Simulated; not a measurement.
Task: These are the eigenvalues of the occupied orbitals of an atom or ion with whole-number occupations (eV). All-electron calculation, scalar-relativistic Kohn-Sham, BP86, spin-polarised, spherical densities, finite nucleus; Fermi nuclear charge, rms radius of each element as measured or else 0.836 A^(1/3) + 0.57 fm. Program: a radial shooting solver on a logarithmic mesh with Libxc functionals.

1s: -107023.1
2s: -19777.64
2p: -16622.85
3s: -4948.985
3p: -4064.905
3d: -3255.671
4s: -1246.263
4p: -956.9284
4d: -651.5153
4f: -323.0128
5s: -284.5846
5p: -197.2178
5d: -102.1346
6s: -62.2485
6p: -41.3617

Which element is it, and in what charge state? The configuration may be excited. Open shells, if any, are filled with parallel spins first.

Result: Z = 89, actinium, charge +3: Ac3+ in [Rn]. The list shows which subshells hold electrons but not how many an open one holds; the 1s level, -3933 hartree, gives Z - s = 88.7 by -(Z - s)^2/2, which with screening and relativity narrows Z to a few neighbours, and the depths of the outer levels then fix element, charge and occupations together.

Run time: the run behind this took 0.41 s of wall time on one thread (processor not recorded).
